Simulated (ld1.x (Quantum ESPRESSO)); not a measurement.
curium (Cm): ultrasoft pseudisation with LDA (PZ), scalar-relativistic reference atom.

ld1.x (Quantum ESPRESSO) 7.5 input, shortened:

```
&input
   title='Cm', zed=96., rel=1, dft='PZ', iswitch=3,
   config='[Rn] 5f7 6d1 7s2 7p0'
 /
 &inputp
   pseudotype=3, tm=.true., lloc=-1, rcloc=2.85,
   nlcc=.true., new_core_ps=.true.
 /
8
6S  1  0   2.00   0.00  1.80  2.20  0.0
7S  2  0   2.00   0.00  1.80  2.20  0.0
6P  2  1   6.00   0.00  2.95  3.30  0.0
7P  3  1   0.00   0.00  2.95  3.30  0.0
6D  3  2   1.00   0.00  2.00  2.40  0.0
6D  3  2   0.00   0.35  2.00  2.40  0.0
5F  4  3   7.00   0.00  1.00  1.20  0.0
5F  4  3   0.00   4.70  1.00  1.20  0.0
 &test
   configts(1)='5f7 6s2 6p6 6d1 7s2 7p0'
 /
```

All-electron outer shells of the reference configuration (LDA (PZ), scalar-relativistic, ld1.x):

```json
{"shell": "5p", "level (eV)": "-247.42", "outermost node (bohr)": "0.38", "outermost maximum (bohr)": "0.65"}
{"shell": "5d", "level (eV)": "-121.03", "outermost node (bohr)": "0.40", "outermost maximum (bohr)": "0.73"}
{"shell": "6s", "level (eV)": "-56.28", "outermost node (bohr)": "0.71", "outermost maximum (bohr)": "1.23"}
{"shell": "6p", "level (eV)": "-26.10", "outermost node (bohr)": "0.82", "outermost maximum (bohr)": "1.49"}
{"shell": "5f", "level (eV)": "-6.92", "outermost node (bohr)": "0.40", "outermost maximum (bohr)": "0.91"}
{"shell": "7s", "level (eV)": "-4.71", "outermost node (bohr)": "1.60", "outermost maximum (bohr)": "3.23"}
{"shell": "6d", "level (eV)": "-2.18", "outermost node (bohr)": "0.98", "outermost maximum (bohr)": "2.25"}
{"shell": "7p", "level (eV)": "-1.18", "outermost node (bohr)": "2.06", "outermost maximum (bohr)": "4.76"}
```

**Question.** Is a potential produced?

**Answer.** No. ld1.x (Quantum ESPRESSO) 7.5 stopped with "chargeps: negative rho": the pseudo-density turned negative during the self-consistent test, most likely because a state had been found with a wrong node count and its wave set to zero before. Before that it printed "Warning: n=2, l=0 expected 1 nodes, found 0".

Time and hardware: the calculation behind this lasted 0.75 s of wall time on one thread (processor not recorded).
